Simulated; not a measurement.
Coulomb parameter of the 4f shell of the terbium ion Tb2+ in the model configuration [Xe] 4f7 6p2, as a second difference U = [E(n + 0.5) + E(n - 0.5) - 2 E(n)] / (0.5)^2 with all orbitals relaxed. "Bare": the charge of the atom changes with n. "Screened": the 6p shell takes up the change at fixed total charge, which measures U(4f,4f) + U(6p,6p) - 2 U(4f,6p). Calculated with a radial shooting solver on a logarithmic mesh with Libxc functionals: Dirac Kohn-Sham, PBE, spin-unpolarised, spherical densities, finite nucleus; open shells are shared between the two j in proportion to 2j + 1; Fermi nuclear charge, rms radius 5.06 fm. Estimate both.

Answer. U(bare) = 19.164 eV, U(screened by 6p) = 10.032 eV.

Cost: 5 timed runs behind this took 0.15 to 0.18 s of wall time each (median 0.16 s), on one thread (processor not recorded).
